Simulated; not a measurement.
`C#C[SiH2][GeH3]` + H–F → `F[SiH2][GeH3]` + `C#C` at 298.15 K and 1 bar (ligand exchange at the Si–C bond).

Isolated molecules relaxed with PBE0-D4/def2-TZVP; ΔE leaves out vibrations. CBS: MP2 limit from def2 TZ/QZ plus the TZ coupled-cluster correction, frozen cores. This one scheme is used for every species. For Ge outer-core shells are correlated without core-valence functions, which leaves a few kJ/mol of doubt a bond. Scalar relativity is left out up to krypton.

```csv
species,CCSD(T)/CBS energy (Eh),H − E (kJ/mol),S (J/(mol·K))
`C#C[SiH2][GeH3]`,-2444.83967,177.4,353.4
H–F,-100.39570,33.5,173.6
`F[SiH2][GeH3]`,-2468.03899,130.7,324.6
`C#C`,-77.22717,80.8,200.2
```

H − E and S are ideal-gas, rigid-rotor, harmonic terms from PBE0-D4/def2-TZVP. 1 Eh = 2625.50 kJ/mol, R = 8.31446 J/(mol·K).

Problem. By hand: ΔE, ΔH, ΔS and ΔG.

Solution. ΔE = (-2468.03899) + (-77.22717) − (-2444.83967) − (-100.39570) = -0.03079 Eh = -80.8 kJ/mol. Δ(H − E) = 130.7 + 80.8 − 177.4 − 33.5 = 0.6, so ΔH = -80.2 kJ/mol. ΔS = 324.6 + 200.2 − 353.4 − 173.6 = -2.2 J/(mol·K). ΔG = -80.2 − 298.15 × (-2.2)/1000 = -79.5 kJ/mol.

Problem. By hand: the equilibrium constant, and the temperature at which ΔG would vanish if ΔH and ΔS stayed fixed.

Solution. log₁₀ K = −ΔG/(RT ln 10) = 13.9. ΔG = 0 at ΔH/ΔS = 36455 K, far beyond where these terms or the molecules hold.

The number of gas molecules stays the same, so ΔS is small and ΔH decides. A doubt of 5 kJ/mol in ΔE shifts log₁₀ K by 0.9 here. These are equilibria of isolated gas molecules and say nothing of rates. Largest T1 diagnostic: 0.013 (customary marks: 0.02 for closed shells, 0.045 for open ones).

Wall times of runs on species here (2 to 10 atoms): PBE0-D4/def2-TZVP relaxation (4 runs), 0.76 to 28 s each; PBE0-D4/def2-TZVP vibrational analysis (4 runs), 1.2 s to 2 min each. They ran on 2 to 4 threads of Arm Neoverse N1 (where recorded). Some hosts were shared with other jobs. The program was a development build.
